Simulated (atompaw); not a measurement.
**Pseudopotential generation for Li (Z = 3): PAW (atompaw), PBEsol, non-relativistic.**

The input file (atompaw 4.2.0.5):

```
Li 3
GGA-PBESOL loggrid 1500 logderivrange -6 5 276
2 2 0 0 0 0
2 0 0.5
2 1 0.5
0 0 0
v
v
v
1
3.00 2.65 2.85 2.00
n
y
0.35
n
modrrkj vanderbiltortho besselshape
2 0 troulliermartins
0.65
1.35
3.00
3.00
PWSCFOUT
UPFDX 0.0125d0 UPFXMIN -7.d0 UPFZMESH 3.d0
END
```

Command:

```bash
atompaw < Li.input > Li.log
```

Resulting log (summary file):

```
[... start of the log left out ...]
   2  1      5.0000000E-01 -9.6946570E-02

 Total energy
   Total                    :      -14.70916936596248
   Valence                  :      -14.70916936596252

 PAW parameters:
       lmax =            1
         rc =    3.0004496019213001
        irc =         1029
   rc_shape =    2.6649556134005818
    rc_vloc =    2.8574757893695564
    rc_core =    2.0020257591939061
   Vloc: Norm-conserving Troullier-Martins with l= 2;e=   0.0000E+00
   Projector type: modified RKKJ projectors + Vanderbilt ortho.
   Bessel compensation charge shape zeroed at   2.6650E+00

 Number of basis functions     4
 No.   n  nodes  l      Energy         Cp coeff         Occ
  1    1    0    0   -0.3833583E+01 -0.2669937E+00  0.2000000E+01
  2    2    1    0   -0.2264701E+00 -0.7434660E+02  0.5000000E+00
  3    2    0    1   -0.9694657E-01  0.1315366E+03  0.5000000E+00
  4  999    1    1    0.3500000E+00  0.2289344E+00  0.0000000E+00

 Eigenvalues of overlap operator (in the basis of projectors):
    1       -1.61300861E-01
    2        7.08975503E-01
    3        3.80613831E+00
    4        1.45661184E+04

The overlap operator has at least one negative eigenvalue!
It might be not positive definite...
Program is stopping.
This probably means that your projectors are too similar
or that your PAW basis is incomplete.
Advice: try to change your input parameters (f.i. : reference energies).
```

The run stopped because the overlap operator built from these waves and projectors is not positive definite.

The run took about 0.2 s on one core of a shared server CPU.
